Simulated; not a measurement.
Reactions of `C[Si](F)(F)[O][AlH2]`.

Program: an electronic-structure code. Geometries: PBE0-D4/def2-TZVP. ΔE: electronic, gas phase. CCSD(T)/CBS adds triple-zeta CCSD(T) − MP2 to the extrapolated MP2 energy (def2 sets, frozen cores). This one scheme is used for every species. Double bonds are as drawn, so ΔE can hold a change between cis and trans. DFT in def2-TZVPP. def2 core potentials past Kr. For Ge, I outer-core shells are correlated without core-valence functions, which leaves a few kJ/mol of doubt a bond. Scalar relativity is left out up to krypton. Each species was taken in one conformer, which may not be the lowest.

| reaction | B2PLYP (kcal/mol) |
| --- | --- |
| `C[Si](F)(F)[O][AlH2]` + HI → `C[Si](F)(F)I` + `[OH][AlH2]` | 16.0 |
| `C[Si](F)(F)[O][AlH2]` + `OP[SiH3]` → `O[P]([AlH2])[SiH3]` + `C[Si](O)(F)F` | 30.7 |
| `C[Si](F)(F)[O][AlH2]` + `NC#C[SiH3]` → `[AlH2][NH]C#C[SiH3]` + `C[Si](O)(F)F` | 13.6 |
| `C[Si](F)(F)[O][AlH2]` + `[SiH3][GeH3]` → `[AlH2][SiH2][GeH3]` + `C[Si](O)(F)F` | 38.5 |
| `C[Si](F)(F)[O][AlH2]` + `C/C=C/N` → `C/C=C\[NH][AlH2]` + `C[Si](O)(F)F` | 14.8 |

**Question.** Give the CCSD(T)/CBS values in the same order. (Estimate.)

**Answer.** The program gave: 14.8, 29.1, 13.3, 36.9, 14.3 kcal/mol.

Largest T1 diagnostic: 0.014, for `O[P]([AlH2])[SiH3]`.

Wall times of runs on species here (2 to 13 atoms): PBE0-D4/def2-TZVPP single point (13 runs), 0.35 to 6 s each; CCSD(T)/def2-TZVPP single point (13 runs), 0.8 s to 9.9 min each. They ran on 2 to 4 threads of various AMD EPYC, Arm Neoverse and Intel Xeon processors (where recorded). Some hosts were shared with other jobs. The program was a development build.
